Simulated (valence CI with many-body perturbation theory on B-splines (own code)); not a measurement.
Mc82+: E2, M1 decay

Computed by valence CI with perturbative core correlation (CI+MBPT): five valence electrons over a frozen Dirac-Fock core [Ar] 3d10, radial functions for each j: 9 s, 9 p, 8 d, 6 f, 3 g, 1 h, with the one-electron correlation potential Σ1, the two-electron term Σ2, the three-electron term Σ3, Breit, model QED; selected CI, second order for the rest (own B-spline code, finite nucleus).

The last digits are not significant, and no measured levels were compared; by estimate large intervals hold to a few tenths of a per cent, small ones and those within an open d or f shell to about a per cent. Among the levels kept, up to 620 cm⁻¹ of a level comes from second order outside the variational space, and about a tenth of that is noise between levels of different J, which matters for small intervals. The start configuration was taken from a lighter ion of the sequence.

Lines 1 to 21 of 21 in falling wavelength, among levels below 16193 × 10³ cm⁻¹, chosen from the decays that carry over 1 % of a level's rate. Wavelengths and rates use the calculated energies. Electric multipoles are in the length gauge, E1 and E2 with the static RPA response of the core. S is in atomic units (e²a₀⁴ for E2 and M2, e²a₀⁶ for E3), for M1 in squared Bohr magnetons. Weak lines are less certain than strong ones. Lines between different terms over intervals too small for the method are left out, as are lines whose strength nearly cancels. The highest levels of a list are the least certain.

Levels are named by their leading jj configuration (3d3/2^4 stands for four electrons in 3d with j = 3/2), which in mixed levels can hold well under half, so a name can repeat and another be missing. Letters in brackets count levels of one name in rising energy.

| λ vac (nm) | Upper | Lower | Type | A (s⁻¹) | S (a.u.) |
| --- | --- | --- | --- | --- | --- |
| 6.396 | (4s^2 4p1/2 4p3/2 4d5/2) J=9/2 | (4s^2 4p1/2 4p3/2 4d3/2) J=7/2 | M1 | 4.13e+07 | 4.01e+00 |
| 1.141 | (4s^2 4p1/2 4p3/2 4d5/2) J=7/2 [a] | (4s^2 4p1/2^2 4d5/2) J=5/2 | M1 | 6.00e+09 | 2.64e+00 |
| 1.141 | (4s^2 4p1/2 4p3/2 4d5/2) J=7/2 [a] | (4s^2 4p1/2^2 4d5/2) J=5/2 | E2 | 2.90e+08 | 4.00e-04 |
| 1.130 | (4s^2 4p1/2 4p3/2 4d5/2) J=9/2 | (4s^2 4p1/2^2 4d5/2) J=5/2 | E2 | 2.08e+09 | 3.43e-03 |
| 1.126 | (4s^2 4p1/2 4p3/2 4d3/2) J=5/2 [a] | (4s^2 4p1/2^2 4d3/2) J=3/2 | M1 | 3.22e+09 | 1.02e+00 |
| 1.126 | (4s^2 4p1/2 4p3/2 4d3/2) J=5/2 [a] | (4s^2 4p1/2^2 4d3/2) J=3/2 | E2 | 1.13e+09 | 1.10e-03 |
| 1.123 | (4s^2 4p1/2 4p3/2 4d3/2) J=1/2 [a] | (4s^2 4p1/2^2 4d3/2) J=3/2 | M1 | 6.57e+09 | 6.91e-01 |
| 1.123 | (4s^2 4p1/2 4p3/2^2) J=3/2 | (4s^2 4p1/2^2 4p3/2) J=3/2 | M1 | 1.03e+10 | 2.17e+00 |
| 1.123 | (4s^2 4p1/2 4p3/2^2) J=3/2 | (4s^2 4p1/2^2 4p3/2) J=3/2 | E2 | 1.12e+09 | 7.14e-04 |
| 1.116 | (4s^2 4p1/2 4p3/2 4d3/2) J=7/2 | (4s^2 4p1/2^2 4d3/2) J=3/2 | E2 | 2.34e+09 | 2.88e-03 |
| 1.114 | (4s^2 4p1/2 4p3/2^2) J=5/2 | (4s^2 4p1/2^2 4p3/2) J=3/2 | E2 | 4.11e+09 | 3.78e-03 |
| 1.114 | (4s^2 4p1/2 4p3/2^2) J=5/2 | (4s^2 4p1/2^2 4p3/2) J=3/2 | M1 | 1.73e+09 | 5.32e-01 |
| 1.101 | (4s^2 4p1/2 4p3/2^2) J=1/2 | (4s^2 4p1/2^2 4p3/2) J=3/2 | M1 | 5.39e+09 | 5.33e-01 |
| 1.101 | (4s^2 4p1/2 4p3/2^2) J=1/2 | (4s^2 4p1/2^2 4p3/2) J=3/2 | E2 | 2.97e+09 | 8.57e-04 |
| 0.7594 | (4s 4p1/2^2 4p3/2 4d3/2) J=5/2 [a] | (4s^2 4p1/2^2 4p3/2) J=3/2 | E2 | 8.58e+09 | 1.16e-03 |
| 0.7581 | (4s 4p1/2^2 4d3/2^2) J=3/2 | (4s^2 4p1/2^2 4d3/2) J=3/2 | E2 | 7.99e+09 | 7.15e-04 |
| 0.7545 | (4s 4p1/2^2 4p3/2 4d3/2) J=7/2 | (4s^2 4p1/2^2 4p3/2) J=3/2 | E2 | 1.57e+10 | 2.75e-03 |
| 0.7533 | (4s 4p1/2^2 4d3/2^2) J=5/2 | (4s^2 4p1/2^2 4d3/2) J=3/2 | E2 | 3.01e+10 | 3.91e-03 |
| 0.7470 | (4s 4p1/2^2 4d3/2^2) J=1/2 | (4s^2 4p1/2^2 4d3/2) J=3/2 | E2 | 2.19e+10 | 9.11e-04 |
| 0.6623 | (4s 4p1/2^2 4p3/2 4d5/2) J=1/2 | (4s^2 4p1/2^2 4p3/2) J=3/2 | E2 | 4.49e+10 | 1.02e-03 |
| 0.6274 | (4s^2 4p1/2 4p3/2 4f5/2) J=1/2 | (4s^2 4p1/2^2 4p3/2) J=3/2 | E2 | 5.23e+10 | 9.07e-04 |

Cost: the run behind this took 3.9 min of wall time on one thread of Arm Neoverse V1. The host was shared with other jobs, which can slow a run.
